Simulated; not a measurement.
Exchange energies: the exact (Fock) value of the Kohn-Sham orbitals and density-functional approximations, as 100 (|E| - |E exact|)/|E exact|, negative where the magnitude is too small. Species: S4+ [Ne] 3s2; Lu2+ [Xe] 4f14 6s1. Calculated with a radial shooting solver on a logarithmic mesh with Libxc functionals: non-relativistic Kohn-Sham, exchange-only PBE, spin-polarised, spherical densities, point nucleus. Every spin shell is full or empty, so the densities are truly spherical. Functionals are evaluated on that one density, not self-consistently.

functional,S4+,Lu2+
exact (hartree),-23.4903,-282.073
LDA,-8.18,-3.81
B88,+0.05,+0.30
RPBE,+0.11,+0.01
PW91,-0.08,+0.28
B86b,+0.15,+0.24
APBE,+0.68,+0.50
SCAN,+0.24,+0.25
MS2,+0.15,-0.45
MVS,-0.31,+0.21

Cost: of two timed runs behind this, the shorter needed 0.1 s of wall time and the longer 0.27 s, on one thread (processor not recorded).
